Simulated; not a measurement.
Program: an electronic-structure code. Geometries: PBE0-D4/def2-TZVP. ΔE: electronic, gas phase. CBS: MP2 limit from def2 TZ/QZ plus the TZ coupled-cluster correction, frozen cores. DFT in def2-TZVPP. B3LYP here is the variant with VWN-RPA as its local correlation; programs differ in this.

`CC1(C)BN1` + `Cl[SiH]1CC1` → `C[Si]1(Cl)CC1` + `CC1BN1`  (formal exchange of groups at a C–C bond)

```csv
level,ΔE (kcal/mol),difference from CCSD(T)/CBS
PBE-D4,-9.9,-0.3
r2SCAN-D4,-10.3,-0.7
PBE0-D4,-10.1,-0.5
B2PLYP,-10.0,-0.4
PBE,-9.9,-0.3
r2SCAN,-10.2,-0.6
B3LYP,-10.1,-0.5
HF/def2-TZVPP,-9.8,-0.2
CCSD/def2-TZVPP,-9.6,0.0
CCSD(T)/def2-TZVPP,-9.5,0.1
HF/def2-QZVPP,-9.7,-0.1
MP2/def2-QZVPP,-9.8,-0.2
SCS-MP2/def2-QZVPP,-9.5,0.1
HF/CBS(def2),-9.7,-0.1
MP2/CBS(def2),-9.9,-0.3
CCSD/CBS(def2),-9.7,-0.1
CCSD(T)/CBS,-9.6,0
```

Largest T1 diagnostic among the species: 0.013.

CCSD(T)/CBS has its own doubt, a few kJ/mol and more with outer-core shells, so smaller differences from it don't rank the levels.

Wall-clock times of runs on species here: PBE0-D4/def2-TZVP vibrational analysis (2 runs), 2.2 to 2.7 min each. They ran on 2 threads of Arm Neoverse V1. Shared hosts; development build.
